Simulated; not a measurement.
CH$_{8}$BNSi, SMILES `B[SiH2]CN`. The species carries charge 0 and has multiplicity 1.

```xyz
12

B     0.326   -0.699    2.256
Si    0.767   -0.195    0.362
C    -0.693    0.469   -0.632
N    -0.322    0.720   -2.018
H    -0.793   -0.731    2.681
H     1.201   -1.010    3.011
H     1.901    0.773    0.326
H     1.253   -1.451   -0.299
H    -1.545   -0.217   -0.496
H    -0.991    1.417   -0.170
H    -1.112    1.052   -2.557
H     0.009   -0.126   -2.464
```

List the harmonic frequencies (cm⁻¹, unscaled) at PBE0-D4/def2-TZVP. (Best estimate.)

Computed: 61, 91, 133, 251, 284, 366, 549, 576, 657, 704, 788, 821, 896, 910, 929, 1091, 1112, 1173, 1255, 1346, 1472, 1663, 2155, 2199, 2579, 2662, 2959, 3058, 3522, 3605.

Is this a minimum?

Yes, all 30 modes are real.

Give the ideal-gas thermochemistry at 298.15 K and 1 bar (rigid rotor, harmonic oscillator; point group C1, symmetry number 1).

Zero-point energy 238.5 kJ/mol; H(298) − E = 260.3 kJ/mol; entropy 344.3 J/(mol·K), of which translation 162.4, rotation 106.5, vibration 75.5; G(298) − E = 157.6 kJ/mol. Modes under 100 cm⁻¹ are hindered rotations or soft bends, so the harmonic entropy is rough.

And at 400, 500, 600, 800 and 1000 K?


| T (K) | H − E (kJ/mol) | S (J/mol/K) | G − E (kJ/mol) |
| --- | --- | --- | --- |
| 400 | 272.9 | 380.6 | 120.6 |
| 500 | 287.5 | 413.1 | 80.9 |
| 600 | 303.8 | 442.8 | 38.1 |
| 800 | 340.7 | 495.7 | -55.9 |
| 1000 | 381.8 | 541.5 | -159.7 |

Rotational constants (cm⁻¹)?

0.5562, 0.09183, 0.08291.

Wall-clock times of runs on this molecule (12 atoms): PBE0-D4/def2-TZVP relaxation, 1.7 min; PBE0-D4/def2-TZVP vibrational analysis, 3.7 min. They ran on 2 threads of Arm Neoverse V1. The hosts were shared with other jobs. The program was a development build.
